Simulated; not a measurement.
**Four-centre ligand exchange**

Start structure (CH8GeO, closed shell), relaxed at PBE0-D4/def2-TZVP:

| atom | x (Å) | y (Å) | z (Å) |
| --- | --- | --- | --- |
| Ge1 | -1.1333 | 1.2614 | 0.1091 |
| O2 | 0.2020 | 0.0860 | 0.0324 |
| C3 | -0.1012 | -1.2340 | -0.3461 |
| H4 | -1.7805 | 1.3701 | -1.2855 |
| H5 | -0.4759 | 2.5730 | 0.5443 |
| H6 | -2.1742 | 0.7647 | 1.1317 |
| H7 | 2.6205 | 0.0645 | 0.5231 |
| H8 | 3.3467 | -0.0759 | 0.6377 |
| H9 | -0.5229 | -1.2874 | -1.3588 |
| H10 | -0.8079 | -1.7113 | 0.3462 |
| H11 | 0.8266 | -1.8111 | -0.3344 |

The step: CH₆GeO ([CH3][O][GeH3]) + H₂ → CH₄O ([CH3][OH]) + GeH₄; bonds formed: Ge1–H8, O2–H7; bonds broken: Ge1–O2, H7–H8. Basis: def2-TZVPP and def2-QZVPP; cores frozen in the correlated methods. Filled d shells of the heavier atoms are correlated. The def2 sets are not built for correlating such inner shells, so the correlated values are less sure here. Extrapolation: Hartree–Fock as exp(−7.88 √X), correlation as X^−2.97. Energies below are by CCSD(T) at an estimated basis limit (MP2 extrapolated from triple and quadruple zeta, plus CCSD(T) − MP2 in triple zeta).

Task: What are the electronic barrier and the energy of the step, from the start structure to the end structure? (Judge from chemistry; the value comes from the calculation.)

Result: The calculation gives: Barrier 2.056 eV; step energy -0.040 eV (downhill); reverse barrier, their difference, 2.097 eV. Barrier and step energy count from the start structure, the reverse barrier from the end structure.

The saddle point: One imaginary mode of 1293i cm⁻¹.
| pair | start (Å) | saddle (Å) | end (Å) |
| --- | --- | --- | --- |
| Ge1–H8 | 4.71 | 1.92 | 1.54 |
| O2–H7 | 2.47 | 1.15 | 0.96 |
| Ge1–O2 | 1.78 | 2.00 | 3.19 |
| H7–H8 | 0.75 | 1.09 | 3.05 |

Zero-point energy (harmonic, PBE0-D4): ZPE is 2.100 eV at the start and 2.136 eV at the saddle, so the barrier goes from 2.056 to 2.092 eV.

The T1 diagnostic stays at or below 0.014.

Labels in which every atom is bracketed show which atoms are joined, not bond orders.

For scale, one of the runs: CCSD(T)/def2-TZVPP, 222 basis functions, launched by `dft run in.yaml --threads 4 --pin off --events-out ev --progress --plain --max-ram 9574MiB`. Hardware: 4 CPU threads of an Arm Neoverse V1, shared host. Wall time 110 s; peak host memory 3.6 GiB.
